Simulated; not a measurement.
Reactions of CH5ClSi (`C[SiH2]Cl`).

Isolated molecules relaxed with PBE0-D4/def2-TZVP; ΔE leaves out vibrations. CCSD(T)/CBS adds triple-zeta CCSD(T) − MP2 to the extrapolated MP2 energy (def2 sets, frozen cores). This one scheme is used for every species. Elements past krypton have def2 core potentials. For Ge, Sb, Se outer-core shells are correlated without core-valence functions, which leaves a few kJ/mol of doubt a bond. Scalar relativity is left out up to krypton. One conformer a species, not always the lowest. Close contacts that the SMILES don't draw, and that count in the energies: H···Si 1.62 Å in `C[SiH2]C1[SiH2][SiH2]1`.

Q: Order these by ΔE at CCSD(T)/CBS, lowest first. (An estimate is asked.)
A. `C[SiH2]Cl` + `COB(O)S` → `OB(S)[SiH2]Cl` + `COC`
B. `C[SiH2]Cl` + `CC1[SiH2][SiH2]1` → `C[SiH2]C1[SiH2][SiH2]1` + `CCl`
C. `C[SiH2]Cl` + `OCB(F)O[SiH3]` → `OCB(F)[SiH2]Cl` + `CO[SiH3]`
D. `C[SiH2]Cl` + `[NH2][SbH2]` → `C[SiH](Cl)[SbH2]` + NH₃
E. `C[SiH2]Cl` + `F[Si](Cl)(Cl)S[SiH2]Cl` → `C[SiH](Cl)S[SiH2]Cl` + `F[SiH](Cl)Cl`
F. `C[SiH2]Cl` + `C#CSS` → `C#CSS[SiH2]C` + HCl
G. `C[SiH2]Cl` + `O=C[Se][GeH3]` → `O=C[SiH2]Cl` + `C[Se][GeH3]`

A: D (-62.5 kJ/mol), E (-11.6 kJ/mol), F (+36.2 kJ/mol), G (+84.6 kJ/mol), B (+131.5 kJ/mol), A (+236.3 kJ/mol), C (+285.3 kJ/mol).

Largest T1 diagnostic: 0.014, for `O=C[Se][GeH3]`.

Wall-clock times of runs on species here (2 to 15 atoms): PBE0-D4/def2-TZVP relaxation (22 runs), 0.65 s to 3.3 min each on 2 to 4 threads, plus one NVIDIA H100 GPU for 5 of the runs; PBE0-D4/def2-TZVP vibrational analysis (13 runs), 1.5 s to 3.3 min each on 2 to 4 threads. They ran on various AMD EPYC, Arm Neoverse and Intel Xeon processors (where recorded). Some hosts and some GPUs were shared, and the program was a development build.
